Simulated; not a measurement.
`C1[CH2][SnH2][SiH2]1` → `[SiH3][SnH]1[CH2][CH2]1`  (isomerisation)

Calculated with an electronic-structure code (gas phase, PBE0-D4/def2-TZVP geometries, no zero-point term in ΔE). CCSD(T)/CBS is the MP2 limit (def2-TZVPP, def2-QZVPP) plus CCSD(T) − MP2 in def2-TZVPP, frozen cores. Functionals use def2-TZVPP. B3LYP here is the variant with VWN-RPA as its local correlation; programs differ in this. Elements past krypton have def2 core potentials. For Sn outer-core shells are correlated without core-valence functions, which leaves a few kJ/mol of doubt a bond.

Q: Is it downhill or uphill in electronic energy at CCSD(T)/CBS, and by how much? (Best estimate.)

A: The calculation gave: Uphill: ΔE = +31.4 kJ/mol.

Q: What do these levels give: B3LYP, CCSD(T)/def2-TZVPP, HF/def2-QZVPP, MP2/def2-QZVPP, HF/CBS(def2), MP2/CBS(def2)? (An estimate is asked.)

A: Computed: B3LYP 8.0, CCSD(T)/def2-TZVPP 36.1, HF/def2-QZVPP 28.2, MP2/def2-QZVPP 34.5, HF/CBS(def2) 28.3, MP2/CBS(def2) 32.5 kJ/mol.

Largest T1 diagnostic among the species: 0.016.

From PBE to PBE0 (25 % exact exchange), in def2-TZVPP and without D4, ΔE moves by +17.8 kJ/mol. In def2-TZVPP, CCSD(T) changes the Hartree–Fock value by +7.9 kJ/mol (the triples alone add −3.1 kJ/mol) and MP2 changes it by +9.0 kJ/mol.

Wall times of runs on species here (12 atoms): PBE0-D4/def2-TZVPP single point (2 runs), 3.4 to 3.5 s each; MP2/def2-QZVPP single point (2 runs), 26 to 31 s each; PBE0-D4/def2-TZVP vibrational analysis, 2.7 min; CCSD(T)/def2-TZVPP single point (2 runs), 2.7 to 4.1 min each. They ran on 4 threads of AMD EPYC 7R13 or Arm Neoverse V1. The hosts were shared with other jobs. The program was a development build.
